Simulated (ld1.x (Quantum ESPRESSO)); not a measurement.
# Before and after: TM potential for Es (Z = 99)

einsteinium, norm-conserving Troullier–Martins (Kleinman–Bylander form), made with ld1.x (Quantum ESPRESSO) 7.5 (PBE, scalar-relativistic). Core [Rn] 5f10, reference 6d1 7s2 7p0. Waves: 7s (bound): rc 2.90 bohr; 6d (bound): rc 2.15 bohr; 7p (bound, empty): rc 4.05 bohr. Local part: the p channel. Core correction: Bessel-smoothed model core inside 2.15 bohr.

All-electron outer shells of the reference configuration (PBE, scalar-relativistic, ld1.x):

| shell | level (eV) | outermost node (bohr) | outermost maximum (bohr) |
| --- | --- | --- | --- |
| 6p | -27.66 | 0.77 | 1.41 |
| 5f | -9.04 | 0.38 | 0.84 |
| 7s | -4.78 | 1.51 | 3.10 |
| 6d | -1.71 | 0.92 | 2.18 |
| 7p | -1.10 | 1.97 | 4.68 |

Change: wave 7p (bound): rc 4.05 bohr becomes 7p (bound): rc 4.92 bohr.

Cutoffs: the cutoffs (Ry, on a coarse ladder) from which the occupation-weighted sum of valence levels, in a spherical-Bessel basis at the reference potential, stays within 10 and 1 mRy of its value at 400 Ry; they do not see the model core or the augmentation charge, which bear on the density cutoff. Errors are all-electron minus pseudo energies relative to the spin-unpolarised reference configuration.

Q: Predict the effect on cutoff, ghosts and configuration errors.

A: The potential gets softer (10 Ry and 21 Ry → 10 Ry and 18 Ry); of the 7 tests that both files solve, the error grows in 0 and shrinks in 1 by more than 15 % and 0.3 meV (median size 22.9 → 21.5 meV); neither file shows a bound ghost. A larger radius leaves more room for a smooth pseudo-wave, so fewer plane waves are needed.

| quantity | base | changed |
| --- | --- | --- |
| cutoff, loose | 10 Ry | 10 Ry |
| cutoff, tight | 21 Ry | 18 Ry |
| bound ghosts | none | none |
| error for 6d1 7s1 7p0, meV [ΔE 7.48 eV] | -23 | -21 |
| error for 6d1 7s0 7p0, meV [ΔE 20.88 eV] | -138 | -138 |
| error for 6d1 7s1.5 7p0, meV [ΔE 3.05 eV] | -5.3 | -4.9 |
| error for 6d0 7s2 7p1, meV [ΔE 1.05 eV] | -77 | -68 |
| error for 6d1 7s1 7p1, meV [ΔE 3.84 eV] | -18 | -15 |
| error for 6d1.5 7s1.5 7p0, meV [ΔE 1.55 eV] | -8.2 | -8.2 |
| error for 6d2 7s0 7p0, meV [ΔE 10.24 eV] | -51 | -51 |

Run times: of two timed runs behind this, the shorter needed 4.9 s of wall time and the longer 5.3 s, on one thread (processor not recorded).
